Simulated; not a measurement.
All-electron atom: Ar15+ in [He] 2s1 (the NIST ground configuration). Calculated with a radial shooting solver on a logarithmic mesh with Libxc functionals: scalar-relativistic Kohn-Sham, Wu-Cohen GGA, spin-unpolarised, spherical densities, finite nucleus; Fermi nuclear charge, rms radius 3.4274 fm; without spin polarisation the odd electron is poorly described.

Normalised radial functions P(r) = r R(r), r in bohr:

```
   r/bohr * 1s, o 2s (the largest magnitude, 3.08, reaches the edge; | marks zero, & curves that meet)
 0.003883                             | o  *
 0.005348                             | o    *
 0.007423                             |  o     *
  0.01031                             |   o      *
  0.01431                             |    o         *
   0.0197                             |     o           *
  0.02735                             |      o              *
  0.03796                             |       o                *
  0.05228                             |       o                  *
  0.07258                             |     o                   *
   0.1007                             | o                   *
   0.1399                         o   |              *
   0.1926                  o          |       *
   0.2674              o              |  *
   0.3712              o              |*
   0.5111                   o         *
   0.7096                         o   *
    0.985                            o*
    1.367                             &
    1.883                             &
    2.614                             &
```

1s: eigenvalue -3916.5 eV, 0 radial nodes, <r> = 0.0850 bohr, 90 % of the charge inside 0.151 bohr. 2s: eigenvalue -886.37 eV, 1 radial node at r = 0.114 bohr, <r> = 0.357 bohr, 90 % of the charge inside 0.545 bohr.

The calculation behind this took 0.03 s (wall time) on one thread (processor not recorded).
